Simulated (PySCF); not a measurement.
ethylene (C$_{2}$H$_{4}$), singlet, geometry from GFN2-xTB.

Here is a job for PySCF.
```python
from pyscf import gto, scf, dft, solvent

mol = gto.Mole()
mol.atom = '''
    C    -0.013287   -0.006567    0.658005
    C     0.013287    0.006567   -0.658005
    H    -0.020896    0.901691    1.238223
    H    -0.028738   -0.926221    1.219823
    H     0.028738    0.926221   -1.219823
    H     0.020896   -0.901691   -1.238223
'''
mol.basis = 'def2-svpd'
mol.charge = 0
mol.spin = 0
mol.verbose = 4
mol.build()

mf = dft.RKS(mol)
mf.xc = 'm062x'
mf = mf.PCM()
mf.with_solvent.method = 'IEF-PCM'
mf.with_solvent.eps = 8.93
mf.with_solvent.lebedev_order = 41
mf.kernel()
```

Task: Give the Mulliken (on the basis functions themselves) charges in atom order at the level PySCF with M062X/def2-SVPD, IEF-PCM(dichloromethane).

Result: C1 0.10, C2 0.10, H3 -0.05, H4 -0.05, H5 -0.05, H6 -0.05. Mulliken charges are unreliable with diffuse functions, which this basis has: these signs run against the electronegativities and don't show the polarity of the C-H bonds.

Task: What is the computed HOMO-LUMO gap (M062X/def2-SVPD, IEF-PCM(dichloromethane))?

Result: 10.32 eV

Task: Roughly what does it cost on one core?

Result: around 20 core-seconds (rough).
